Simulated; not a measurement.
`C[O][Ti]([O]C)([O]C)[O][Si](O)(O)O` + HCl → `O[Si](O)(O)Cl` + `C[O][Ti]([OH])([O]C)[O]C`  (ligand exchange at the Si–O bond)

Calculated with an electronic-structure code (gas phase, PBE0-D4/def2-TZVP geometries, no zero-point term in ΔE). CCSD(T)/CBS is the MP2 limit (def2-TZVPP, def2-QZVPP) plus CCSD(T) − MP2 in def2-TZVPP, frozen cores. This one scheme is used for every species. Functionals use def2-TZVPP. For Ti outer-core shells are correlated without core-valence functions, which leaves a few kJ/mol of doubt a bond. Scalar relativity is left out up to krypton. One conformer a species, not always the lowest.

`C[O][Ti]([O]C)([O]C)[O][Si](O)(O)O`:

```xyz
24

C    -0.729    2.247    1.699
O    -0.435    1.667    0.468
Ti   -0.286    0.316   -0.665
O    -1.442    0.448   -2.023
C    -1.657    0.858   -3.334
O     1.382    0.291   -1.286
C     2.705    0.623   -1.006
O    -0.601   -1.220    0.276
Si   -0.163   -2.095    1.557
O    -0.344   -1.120    2.860
O    -1.058   -3.464    1.633
O     1.398   -2.579    1.547
H    -1.692    2.766    1.651
H     0.044    2.977    1.959
H    -0.772    1.481    2.480
H    -2.079    1.869   -3.357
H    -0.724    0.858   -3.909
H    -2.364    0.180   -3.823
H     3.179   -0.169   -0.416
H     2.764    1.561   -0.442
H     3.262    0.743   -1.941
H    -0.007   -1.464    3.688
H    -1.963   -3.395    1.327
H     1.585   -3.381    1.057
```

HCl:

Cartesian coordinates in Å:
```
Cl -0.384 0.203 0.469
H 0.384 -0.203 -0.469
```

`O[Si](O)(O)Cl`:

```xyz
8

O     0.374   -0.688   -1.407
Si   -0.026    0.012   -0.002
O    -0.056   -1.105    1.171
O     1.063    1.154    0.364
Cl   -1.888    0.873   -0.174
H    -0.233   -1.328   -1.783
H    -0.357   -0.838    2.041
H     1.124    1.920   -0.208
```

`C[O][Ti]([OH])([O]C)[O]C`:

Cartesian coordinates in Å:
```
C -0.952 -2.298 -1.111
O 0.029 -1.320 -0.976
Ti 0.636 0.002 0.061
O 2.320 -0.370 0.624
O -0.433 0.126 1.486
C -0.541 0.119 2.872
O 0.624 1.537 -0.855
C 0.231 2.203 -2.010
H -0.502 -3.295 -1.049
H -1.712 -2.210 -0.327
H -1.445 -2.205 -2.084
H 3.102 0.182 0.588
H -0.798 1.119 3.238
H 0.398 -0.194 3.342
H -1.332 -0.573 3.184
H 1.051 2.829 -2.378
H -0.046 1.497 -2.802
H -0.629 2.850 -1.804
```

```csv
level,ΔE (kJ/mol)
r2SCAN-D4,37.4
ωB97M-V,39.8
PBE,24.8
MP2/def2-QZVPP,43.9
```

(1) What does CCSD(T)/CBS give? (Best estimate.)

Largest T1 diagnostic among the species: 0.022, so the coupled-cluster value is less sure than usual.

Results:

(1) Computed: +47.4 kJ/mol. The listed levels differ from it by -10.0, -7.6, -22.6, -3.5 kJ/mol.

The D4 term adds +10.5 kJ/mol with B3LYP and +7.3 kJ/mol with PBE0; it sums over pairs of atoms, weighted by their polarisabilities, and B3LYP, whose exchange is more repulsive, gets the larger term. From PBE to PBE0 (25 % exact exchange), in def2-TZVPP and without D4, ΔE moves by +4.7 kJ/mol.

B3LYP here is the variant with VWN-RPA as its local correlation; programs differ in this.

CCSD(T)/CBS has its own doubt, a few kJ/mol and more with outer-core shells, so smaller differences from it don't rank the levels.

Wall-clock times of runs on species here (2 to 24 atoms): CCSD(T)/def2-QZVPP single point, 0.95 s on 2 threads; B97M-V/def2-TZVPP single point (3 runs), 0.7 to 14 s each on 2 to 5 threads, plus one NVIDIA H100 GPU for one of the runs; r2SCAN-D4/def2-TZVPP single point (4 runs), 0.6 to 16 s each on 2 to 11 threads, plus one NVIDIA H100 GPU for 2 of the runs; MP2/def2-QZVPP single point (3 runs), 11 to 17 s each on 4 to 11 threads, plus one NVIDIA H100 GPU for 2 of the runs; PBE0-D4/def2-TZVP vibrational analysis (2 runs), 1.5 to 70 s each on 2 to 4 threads; CCSD(T)/def2-TZVPP single point (4 runs), 0.25 s to 2.1 min each on 2 to 11 threads, plus one NVIDIA H100 GPU for 2 of the runs. The processor was AMD EPYC 7R13 (where recorded). Some hosts and some GPUs were shared with other jobs. The program was a development build.
